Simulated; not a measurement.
BCl2(NCO) (BCNCl2O): single points at one geometry.

```yaml
crystal:
  periodic: [false, false, false]
  atoms:
    - {symbol: B, position_ang: [0.495418, 0.869007, -0.002490]}
    - {symbol: Cl, position_ang: [2.252549, 0.859574, 0.036984]}
    - {symbol: Cl, position_ang: [-0.359023, 2.403957, -0.041329]}
    - {symbol: N, position_ang: [-0.218694, -0.336660, -0.002764]}
    - {symbol: C, position_ang: [-0.799796, -1.388070, 0.002391]}
    - {symbol: O, position_ang: [-1.370453, -2.407819, 0.007208]}
basis:
  gaussian: {orbitals: def2-TZVP, initial_orbitals: start.molden}
hamiltonian: {xc: hse06, dispersion: d4}
scf: {omitted_lower_state_checks: [starts]}
output: {orbitals: {seedname: orbitals}}
```

The file start.molden holds the orbitals of an earlier run on this structure, at another level or in another basis.

```sh
$ dft run in.yaml --threads 4 --pin off --events-out ev --progress --plain --max-ram 3916MiB
```

Output, abridged:

```
Functional definition: HSE06
1191 factors; their error is unknown
73 factors; integrals over basis functions are off by at most 1.3e-6 eV
mean field evaluation 1: about -30286.7601 eV, gradient 5.1e-1 eV
mean field evaluation 2: about -30286.7604 eV, gradient 4.0e-4 eV
mean field evaluation 4: about -30286.8561 eV, gradient 4.5e-5 eV
mean field -30286.85605879 eV, -1113.0214309923 hartree, gradient 5.0e-5 eV, S^2 0.000000; 0 other end points of the search recorded, 0 dependent functions left out
reference -30286.85609552 eV, -1113.0214323421 hartree; 30, 30 occupied and 168, 168 virtual orbitals, 1191 factors
Total energy: -30286.99606872 eV, -1113.0265762621 hartree
Checks for a lower state left out: starts
```

Run time 2.2 s (4 threads of Arm Neoverse V2 on a shared host).

As the first input, with `correlation: {method: mp2}` and without the key `hamiltonian` (abridged; 1.8 s):

```
Functional definition: HF
mean field -30234.59118291 eV, -1111.1007322300 hartree, gradient 7.8e-6 eV, S^2 0.000000
14 core orbitals not correlated: weight in the atoms' cores, before any rotation towards them, 1.000 or more for the frozen orbitals, at most 0.000 for the correlated occupied ones
second order -27.83617416 eV of doubles, -0.00000000 eV of singles
Total energy: -30262.42735707 eV, -1112.1236927624 hartree
Checks for a lower state left out: starts
```

First input, but with `gaussian: {orbitals: 6-31G}`, `hamiltonian: {xc: hf}` (abridged; 0.25 s):

```
Functional definition: HF
mean field -30226.76061704 eV, -1110.8129642420 hartree, gradient 8.6e-5 eV, S^2 0.000000
Total energy: -30226.76061704 eV, -1110.8129642420 hartree
Checks for a lower state left out: starts
```

As the first input, with `hamiltonian: {xc: pbe0, dispersion: d4}` (abridged; 2 s):

```
Functional definition: PBE0
mean field -30287.51778055 eV, -1113.0457488182 hartree, gradient 6.9e-5 eV, S^2 0.000000
Total energy: -30287.66748586 eV, -1113.0512503869 hartree
Checks for a lower state left out: starts
```

The first input with `gaussian: {orbitals: 6-31G}`, `hamiltonian: {xc: {name: B3LYP}, dispersion: d4}` (abridged; 0.65 s):

```
Functional definition: B3LYP
mean field evaluation 16: about -30295.5585 eV, gradient 3.1e-5 eV
mean field -30295.55848075 eV, -1113.3412391004 hartree, gradient 3.1e-5 eV, S^2 0.000000
Total energy: -30295.84492025 eV, -1113.3517655579 hartree
Checks for a lower state left out: starts
```

First input, but with `gaussian: {orbitals: def2-TZVPD, initial_orbitals: start.molden}`, `hamiltonian: {xc: pbe, dispersion: d4}` (abridged; 2.2 s):

```
Functional definition: PBE
mean field -30285.71110592 eV, -1112.9793547504 hartree, gradient 5.0e-5 eV, S^2 0.000000
Total energy: -30285.88721410 eV, -1112.9858266065 hartree
Checks for a lower state left out: starts
```

As the first input, with `gaussian: {orbitals: def2-TZVPD, initial_orbitals: start.molden}`, `hamiltonian: {xc: pbe0, dispersion: d4}` (abridged; 3.4 s):

```
Functional definition: PBE0
mean field -30287.55286543 eV, -1113.0470381640 hartree, gradient 1.4e-5 eV, S^2 0.000000
Total energy: -30287.70259916 eV, -1113.0525407768 hartree
Checks for a lower state left out: starts
```

Geometry: r2SCAN-D4/def2-SVP.

B3LYP takes the VWN-RPA correlation. HSE06 is defined as in plane-wave codes, on full-range PBE exchange. Correlated methods freeze 14 core orbitals.
